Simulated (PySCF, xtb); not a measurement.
Al(H)2(Cl)(HOMe) (CH₆AlClO), SMILES CO.[AlH2][Cl] (of its parts, which are bonded in the computed structure), neutral, multiplicity 1.

GFN2-xTB (xtb) at its own geometry gives an orbital gap of 6.61 eV and a dipole moment of 6.11 D.

Geometry: r2SCAN-D4/def2-SVP. The structure was generated by enumeration; whether it is a known compound was not checked.

What does ωB97X/def2-TZVP run with PySCF give? (Estimate from the structure and the level; the computed values follow.)

gap 11.67 eV (levels -10.01 and 1.66 eV), dipole 5.99 D.
